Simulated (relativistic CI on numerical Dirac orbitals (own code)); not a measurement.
**Line list: Electric-dipole lines, Bk²²⁺**

Computed by Dirac-Coulomb-Breit CI, KLI orbitals optimised for each configuration, QED by a radiative potential, unscaled Slater integrals (own radial code, finite nucleus).

CI space (outside the closed core [Kr] 4d10): 4f¹⁴5s²5p⁶5d⁷, 4f¹⁴5s²5p⁶5d⁶5f, 4f¹⁴5s²5p⁵5d⁸, 4f¹⁴5s²5p⁶5d⁶6s, 4f¹⁴5s²5p⁶5d⁶5g, 4f¹⁴5s5p⁶5d⁸, 4f¹⁴5s²5p⁵5d⁷5f, 4f¹⁴5s²5p⁶5d⁶6p, 4f¹⁴5s²5p⁶5d⁵5f6s, 4f¹⁴5s²5p⁶5d⁵6s6p, 4f¹⁴5s²5p⁶5d⁶6d, 4f¹⁴5s²5p⁵5d⁷5g, 4f¹⁴5s5p⁶5d⁷5f, 4f¹⁴5s²5p⁵5d⁷6s, 4f¹⁴5s²5p⁶5d⁶7s, 4f¹⁴5s²5p⁶5d⁶6f, 4f¹⁴5s²5p⁶5d⁶7p, 4f¹⁴5s²5p⁶5d⁶8s, 4f¹⁴5s²5p⁶5d⁶7f, 4f¹³5s²5p⁶5d⁸, 4f¹⁴5p⁶5d⁸6p, 4f¹⁴5s²5p⁶5d⁵6s², 4f¹⁴5s²5p⁶5d⁴5f6s², 4f¹⁴5s²5p⁶5d⁴5g6s², 4f¹⁴5s²5p⁵5d⁵5f6s², 4f¹⁴5p⁶5d⁹, 4f¹⁴5p⁵5d¹⁰, 4f¹⁴5p⁵5d⁹5f, 4f¹⁴5p⁶5d⁸6s, 4f¹⁴5p⁵5d⁹6s, 4f¹⁴5p⁵5d⁸5f6s. Double excitations out of closed p, d and f shells are left out; levels of such configurations are missing from the list, as are those of other unlisted configurations, and high levels can miss mixing partners. These lack a partner that the ground configuration has and come out too high: 4f¹⁴5s²5p⁵5d⁷5g, 4f¹³5s²5p⁶5d⁸.

| λ vac (Å) | Lower | Upper | A (s⁻¹) | gf | Branching (%) |
| --- | --- | --- | --- | --- | --- |
| 67.652 | 4f¹⁴5s²5p⁶5d⁷ ⁴F9/2 [1] | 4f¹⁴5s²5p⁶5d⁶6p ⁴G°11/2 [398] | 3.01e+12 | 2.48e+01 | 99.7 |
| 67.815 | 4f¹⁴5s²5p⁶5d⁷ ⁴F9/2 [1] | 4f¹⁴5s²5p⁶5d⁶6p ²F°7/2 [396] | 1.18e+12 | 6.49e+00 | 98.0 |
| 67.958 | 4f¹⁴5s²5p⁶5d⁷ ⁴F9/2 [1] | 4f¹⁴5s²5p⁶5d⁶6p ⁴F°9/2 [393] | 2.75e+12 | 1.90e+01 | 98.9 |
| 68.625 | 4f¹⁴5s²5p⁶5d⁷ ⁴F9/2 [1] | 4f¹⁴5s²5p⁶5d⁶6p ⁴G°7/2 [379] | 2.21e+12 | 1.25e+01 | 95.8 |
| 69.171 | 4f¹⁴5s²5p⁶5d⁷ ²P3/2 [2] | 4f¹⁴5s²5p⁶5d⁶5f ²D°3/2 [392] | 9.69e+11 | 2.78e+00 | 34.4 |
| 69.372 | 4f¹⁴5s²5p⁶5d⁷ ²P3/2 [2] | 4f¹⁴5s²5p⁶5d⁶5f ²P°1/2 [388] | 9.22e+11 | 1.33e+00 | 65.6 |
| 69.405 | 4f¹⁴5s²5p⁶5d⁷ ⁴F9/2 [1] | 4f¹⁴5s²5p⁶5d⁶6p ⁴F°9/2 [363] | 2.93e+11 | 2.12e+00 | 93.9 |
| 69.883 | 4f¹⁴5s²5p⁶5d⁷ ²D5/2 [3] | 4f¹⁴5s²5p⁶5d⁶5f ²F°5/2 [395] | 4.28e+11 | 1.88e+00 | 73.9 |
| 69.951 | 4f¹⁴5s²5p⁶5d⁷ ²D5/2 [3] | 4f¹⁴5s²5p⁶5d⁶5f ²D°3/2 [392] | 1.79e+12 | 5.25e+00 | 63.5 |
| 70.007 | 4f¹⁴5s²5p⁶5d⁷ ²D5/2 [3] | 4f¹⁴5s²5p⁶5d⁶5f ²F°5/2 [391] | 1.29e+12 | 5.69e+00 | 78.3 |
| 70.026 | 4f¹⁴5s²5p⁶5d⁷ ²P3/2 [2] | 4f¹⁴5s²5p⁶5d⁶5f ²P°1/2 [377] | 1.59e+12 | 2.33e+00 | 88.1 |
| 70.060 | 4f¹⁴5s²5p⁶5d⁷ ⁴F9/2 [1] | 4f¹⁴5s²5p⁶5d⁶5f ⁴G°11/2 [347] | 2.07e+12 | 1.83e+01 | 99.6 |
| 70.079 | 4f¹⁴5s²5p⁶5d⁷ ²D5/2 [3] | 4f¹⁴5s²5p⁶5d⁶5f ²F°7/2 [390] | 2.49e+12 | 1.46e+01 | 99.5 |
| 70.121 | 4f¹⁴5s²5p⁶5d⁷ ⁴F9/2 [1] | 4f¹⁴5s²5p⁶5d⁶5f ²G°9/2 [346] | 1.24e+12 | 9.18e+00 | 83.7 |
| 70.216 | 4f¹⁴5s²5p⁶5d⁷ ²P3/2 [2] | 4f¹⁴5s²5p⁶5d⁶6p ⁴D°3/2 [373] | 6.96e+11 | 2.06e+00 | 85.9 |
| 70.218 | 4f¹⁴5s²5p⁶5d⁷ ²P3/2 [2] | 4f¹⁴5s²5p⁶5d⁶5f ²D°5/2 [372] | 1.71e+12 | 7.59e+00 | 89.7 |
| 70.312 | 4f¹⁴5s²5p⁶5d⁷ ²D5/2 [3] | 4f¹⁴5s²5p⁶5d⁶6p ⁴G°5/2 [386] | 7.02e+11 | 3.12e+00 | 78.9 |
| 70.355 | 4f¹⁴5s²5p⁶5d⁷ ⁴F9/2 [1] | 4f¹⁴5s²5p⁶5d⁶5f ⁴H°11/2 [339] | 2.89e+11 | 2.58e+00 | 88.2 |
| 70.361 | 4f¹⁴5s²5p⁶5d⁷ ⁴F9/2 [1] | 4f¹⁴5s²5p⁶5d⁶5f ²G°9/2 [338] | 3.27e+11 | 2.43e+00 | 79.5 |
| 70.393 | 4f¹⁴5s²5p⁶5d⁷ ⁴F9/2 [1] | 4f¹⁴5s²5p⁶5d⁶5f ⁴D°7/2 [337] | 7.58e+11 | 4.51e+00 | 85.8 |
| 70.618 | 4f¹⁴5s²5p⁶5d⁷ ⁴F9/2 [1] | 4f¹⁴5s²5p⁶5d⁶5f ²F°7/2 [332] | 3.91e+11 | 2.34e+00 | 81.4 |
| 70.876 | 4f¹⁴5s²5p⁶5d⁷ ⁴F9/2 [1] | 4f¹⁴5s²5p⁶5d⁶5f ²G°9/2 [327] | 2.59e+11 | 1.95e+00 | 37.9 |
| 71.003 | 4f¹⁴5s²5p⁶5d⁷ ²P3/2 [2] | 4f¹⁴5s²5p⁶5d⁶5f ²P°3/2 [353] | 4.51e+11 | 1.36e+00 | 59.2 |
| 71.311 | 4f¹⁴5s²5p⁶5d⁷ ⁴F9/2 [1] | 4f¹⁴5s²5p⁶5d⁶5f ⁴D°7/2 [316] | 3.57e+11 | 2.18e+00 | 29.6 |
| 77.189 | 4f¹⁴5s²5p⁶5d⁷ ⁴F7/2 [4] | 4f¹⁴5s²5p⁶5d⁶5f ⁴D°7/2 [316] | 3.52e+11 | 2.52e+00 | 29.2 |
| 77.586 | 4f¹⁴5s²5p⁶5d⁷ ²H9/2 [5] | 4f¹⁴5s²5p⁶5d⁶5f ²G°9/2 [327] | 1.41e+11 | 1.27e+00 | 20.6 |
| 78.108 | 4f¹⁴5s²5p⁶5d⁷ ²H9/2 [5] | 4f¹⁴5s²5p⁶5d⁶5f ⁴D°7/2 [316] | 2.14e+11 | 1.57e+00 | 17.8 |
| 78.550 | 4f¹⁴5s²5p⁶5d⁷ ⁴P5/2 [7] | 4f¹⁴5s²5p⁶5d⁶5f ⁴D°7/2 [316] | 2.37e+11 | 1.75e+00 | 19.6 |
| 78.591 | 4f¹⁴5s²5p⁶5d⁷ ²H11/2 [9] | 4f¹⁴5s²5p⁶5d⁶5f ²G°9/2 [327] | 2.20e+11 | 2.04e+00 | 32.2 |
| 85.476 | 4f¹⁴5s²5p⁶5d⁷ ⁴F9/2 [1] | 4f¹⁴5s²5p⁶5d⁶5f ²I°11/2 [59] | 7.57e+10 | 9.95e-01 | 99.9 |

Terms are leading LS components. Brackets give the number of a level in order of energy, since labels repeat. The list gives strong lines, with weight on those to low levels, without lines whose two gauges differ by over a factor of 2.5, among the lowest 400 of 11047 levels, so that lines to higher ones, which can be the strongest, are missing. Levels whose partners in the same complex of configurations lie outside the list can be far off, and so can their lines. Rates are taken at the computed energies, electric ones in the length gauge.

At this charge energies of transitions that change n are usually good to better than 1 %, and those within a shell (Δn = 0) to a few per cent. Terms inside the open d or f shell come out 10 to 20 % too wide with unscaled integrals.

LS names give the leading component of a level, which can be under half, so a name can repeat, a term be missing and a line seem to break the LS rules.

Cost: the calculation behind this took 18 s of wall time on one thread of Arm Neoverse V1. The host was shared with other jobs.
